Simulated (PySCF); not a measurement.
Isomers of C4H7ClO2Si.

All values: PBE0/pcSseg-1 (PySCF) at GFN2-xTB geometries, gas phase, one conformer each.

Question: Rank by HOMO energy, lowest first.
A. `[CH2:1]=[C:2]([Cl:3])[O:4]/[CH:5]=[CH:6]/[O:7][SiH3:8]` with C1–C2–O4–C5 164°, C2–O4–C5–C6 171°, C5–C6–O7–Si8 0°
B. `[CH3:1][O:2]/[C:3]([SiH3:4])=[CH:5]\[C:6](=[O:7])[Cl:8]` with C1–O2–C3–Si4 179°, C3–C5–C6–O7 -1°
C. `[O:1]=[CH:2][CH2:3][C:4](=[O:5])[SiH2:6][CH2:7][Cl:8]` with O1–C2–C3–C4 -33°, C2–C3–C4–O5 -134°, C3–C4–Si6–C7 149°, C4–Si6–C7–Cl8 -69°
D. `[O:1]=[C:2]=[C:3]([Cl:4])[CH2:5][CH2:6][O:7][SiH3:8]` with C2–C3–C5–C6 29°, C3–C5–C6–O7 -49°, C5–C6–O7–Si8 180°

Answer: B (-7.69 eV), C (-7.12 eV), D (-6.45 eV), A (-6.26 eV).

Question: Rank by the highest IAO charge on any atom, highest value first.
A. `[CH3:1][O:2]/[C:3]([SiH3:4])=[CH:5]\[C:6](=[O:7])[Cl:8]` with C1–O2–C3–Si4 179°, C3–C5–C6–O7 -1°
B. `[O:1]=[CH:2][CH2:3][C:4](=[O:5])[SiH2:6][CH2:7][Cl:8]` with O1–C2–C3–C4 -33°, C2–C3–C4–O5 -134°, C3–C4–Si6–C7 149°, C4–Si6–C7–Cl8 -69°
C. `[O:1]=[C:2]=[C:3]([Cl:4])[CH2:5][CH2:6][O:7][SiH3:8]` with C2–C3–C5–C6 29°, C3–C5–C6–O7 -49°, C5–C6–O7–Si8 180°

Answer: C (+0.871 e), B (+0.712 e), A (+0.629 e).

Question: Rank by dipole moment, highest first.
A. `[CH2:1]=[C:2]([Cl:3])[O:4]/[CH:5]=[CH:6]/[O:7][SiH3:8]` with C1–C2–O4–C5 164°, C2–O4–C5–C6 171°, C5–C6–O7–Si8 0°
B. `[CH3:1][O:2]/[C:3]([SiH3:4])=[CH:5]\[C:6](=[O:7])[Cl:8]` with C1–O2–C3–Si4 179°, C3–C5–C6–O7 -1°
C. `[O:1]=[CH:2][CH2:3][C:4](=[O:5])[SiH2:6][CH2:7][Cl:8]` with O1–C2–C3–C4 -33°, C2–C3–C4–O5 -134°, C3–C4–Si6–C7 149°, C4–Si6–C7–Cl8 -69°

Answer: B (3.65 D), C (3.30 D), A (0.84 D).

All values together:

```
                SMILES  μ (D)  HOMO (eV)  LUMO (eV)  lowest IAO charge (e)  highest IAO charge (e)  lowest Hirshfeld charge (e)  highest Hirshfeld charge (e)
    O=CCC(=O)[SiH2]CCl   3.30      -7.12      -1.75             -0.538 (C)             +0.712 (Si)                   -0.202 (O)                   +0.292 (Si)
CO/C([SiH3])=C\C(=O)Cl   3.65      -7.69      -2.06             -0.385 (O)             +0.629 (Si)                   -0.201 (O)                   +0.324 (Si)
  C=C(Cl)O/C=C/O[SiH3]   0.84      -6.26       0.07             -0.576 (O)             +0.863 (Si)                   -0.193 (O)                   +0.394 (Si)
    O=C=C(Cl)CCO[SiH3]   3.18      -6.45      -1.59             -0.637 (O)             +0.871 (Si)                   -0.201 (O)                   +0.388 (Si)
```

Conformers: `[O:1]=[CH:2][CH2:3][C:4](=[O:5])[SiH2:6][CH2:7][Cl:8]` with O1–C2–C3–C4 -33°, C2–C3–C4–O5 -134°, C3–C4–Si6–C7 149°, C4–Si6–C7–Cl8 -69°; `[CH3:1][O:2]/[C:3]([SiH3:4])=[CH:5]\[C:6](=[O:7])[Cl:8]` with C1–O2–C3–Si4 179°, C3–C5–C6–O7 -1°; `[CH2:1]=[C:2]([Cl:3])[O:4]/[CH:5]=[CH:6]/[O:7][SiH3:8]` with C1–C2–O4–C5 164°, C2–O4–C5–C6 171°, C5–C6–O7–Si8 0°; `[O:1]=[C:2]=[C:3]([Cl:4])[CH2:5][CH2:6][O:7][SiH3:8]` with C2–C3–C5–C6 29°, C3–C5–C6–O7 -49°, C5–C6–O7–Si8 180°.

Timing: 4 timed runs behind this (PBE0/pcSseg-1 NMR shielding; inputs of 15 atoms) took 27 to 55 s of wall time each, on one thread of various AMD EPYC and Arm Neoverse processors (where recorded). Some hosts were shared with other jobs, which can slow a run.
